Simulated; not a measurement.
Total energies of Cu(PH3)Ph (C6H8CuP) from the program at PBE0-D4/def2-SVP, gas phase (1 Eh = 27.2114 eV = 2625.5 kJ/mol). The reference geometry is relaxed at r2SCAN-D4/def2-SVP.

```tsv
state	geometry	energy (Eh)
charge 0 singlet	reference	-2214.16724
charge -1 doublet	reference	-2214.12634
free Cu atom (doublet)	–	-1639.98898
free P atom (quartet)	–	-341.02153
free H atom (doublet)	–	-0.50029
free C atom (triplet)	–	-37.76066
```

**Question.** Work out the vertical electron affinity, to the doublet.

**Answer.** E(charge 0 singlet) − E(charge -1 doublet) = -2214.16724 − (-2214.12634) = -0.04090 Eh = -1.11 eV; negative, so the extra electron isn't bound. The basis lacks diffuse functions, which makes affinities too small.

**Question.** What is the binding energy per atom against free atoms?

**Answer.** Atoms: 1 × (-1639.98898) + 1 × (-341.02153) + 8 × (-0.50029) + 6 × (-37.76066) = -2211.57679 Eh. Binding: -2211.57679 − (-2214.16724) = 2.59045 Eh = 70.49 eV, or 4.41 eV for each of 16 atoms (no zero-point energy, no counterpoise term).

The restricted singlet is unstable towards broken spin symmetry in Hartree–Fock (as tested in another run); at PBE0-D4/def2-SVP this wasn't settled. At PBE0-D4/def2-SVP the highest occupied level of the charge -1 doublet lies above zero (up to 2.32 eV). By energy differences it is unbound by 1.11 eV (vertical, to the charge 0 singlet, at PBE0-D4/def2-SVP) and held by the finite basis.

Of two timed runs behind this (PBE0-D4/def2-SVP single point; inputs of 16 atoms), the shorter needed 2.9 s of wall time and the longer 24 s, on 4 threads of Intel Xeon at 2.8 GHz. Launch command: `dft run in.yaml --threads 4 --pin off --events-out ev --progress --plain --max-ram 4787MiB`. The hosts were shared with other jobs. The program was a development build.
